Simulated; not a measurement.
The rutherfordium ion Rf4+, configuration [Rn] 5f14.

All-electron calculation, Dirac Kohn-Sham, PBEsol, spin-unpolarised, spherical densities, point nucleus. Program: a radial shooting solver on a logarithmic mesh with Libxc functionals.

Energy parts (Ry):
total: -77534.3947
kinetic: 104036.9322
electron-nucleus: -208399.8028
Hartree: 28021.9950
exchange-correlation: -1193.5191

Orbitals (lengths in bohr, moments of r in powers of bohr; r(max) is where P^2 peaks):
| orbital | occ. | eigenvalue (Ry) | r(max) | <1/r> | <r> |
|---|---|---|---|---|---|
| 1s1/2 | 2 | -11596.26 | 0.006310 | 158.3 | 0.01119 |
| 2s1/2 | 2 | -2277.264 | 0.03964 | 41.23 | 0.04610 |
| 2p1/2 | 2 | -2202.257 | 0.02710 | 40.97 | 0.03660 |
| 2p3/2 | 4 | -1672.566 | 0.03777 | 26.31 | 0.04864 |
| 3s1/2 | 2 | -598.3837 | 0.1131 | 14.67 | 0.1211 |
| 3p1/2 | 2 | -564.7357 | 0.1038 | 14.51 | 0.1130 |
| 3p3/2 | 4 | -438.8029 | 0.1247 | 10.61 | 0.1345 |
| 3d3/2 | 4 | -389.0771 | 0.09488 | 10.51 | 0.1151 |
| 3d5/2 | 6 | -365.7553 | 0.1002 | 9.846 | 0.1211 |
| 4s1/2 | 2 | -165.0698 | 0.2505 | 6.266 | 0.2607 |
| 4p1/2 | 2 | -149.4782 | 0.2456 | 6.135 | 0.2575 |
| 4p3/2 | 4 | -114.6862 | 0.2846 | 4.800 | 0.2978 |
| 4d3/2 | 4 | -91.07672 | 0.2709 | 4.631 | 0.2904 |
| 4d5/2 | 6 | -85.07741 | 0.2814 | 4.395 | 0.3017 |
| 4f5/2 | 6 | -53.96322 | 0.2329 | 4.167 | 0.2827 |
| 4f7/2 | 8 | -52.25845 | 0.2374 | 4.079 | 0.2880 |
| 5s1/2 | 2 | -41.26874 | 0.5054 | 2.862 | 0.5248 |
| 5p1/2 | 2 | -34.71280 | 0.5142 | 2.741 | 0.5387 |
| 5p3/2 | 4 | -25.36944 | 0.5906 | 2.223 | 0.6224 |
| 5d3/2 | 4 | -16.03367 | 0.6197 | 2.006 | 0.6733 |
| 5d5/2 | 6 | -14.67484 | 0.6430 | 1.909 | 0.7010 |
| 6s1/2 | 2 | -8.51434 | 1.046 | 1.200 | 1.137 |
| 6p1/2 | 2 | -6.47287 | 1.123 | 1.078 | 1.247 |
| 6p3/2 | 4 | -4.90862 | 1.334 | 0.8661 | 1.490 |
| 5f5/2 | 6 | -4.22128 | 0.7355 | 1.434 | 0.9198 |
| 5f7/2 | 8 | -3.99979 | 0.7513 | 1.392 | 0.9467 |

The highest occupied level is 5f7/2 at -54.420 eV. For comparison, the ionisation energy in NIST's Atomic Spectra Database is 64 eV (theoretical). In exact Kohn-Sham theory the highest level is minus the ionisation energy, but local and semilocal functionals leave it too shallow, through self-interaction and a potential that decays too fast; potentials with the right tail come closer. Summed over all electrons, <r^2> = 42.75 bohr^2, which gives a Langevin (diamagnetic) susceptibility term of -33.9 x 10^-6 cm^3/mol. The density falls to 0.001 e/bohr^3 at r = 3.06 bohr.

The calculation behind this took 0.22 s of wall time on one thread (processor not recorded).
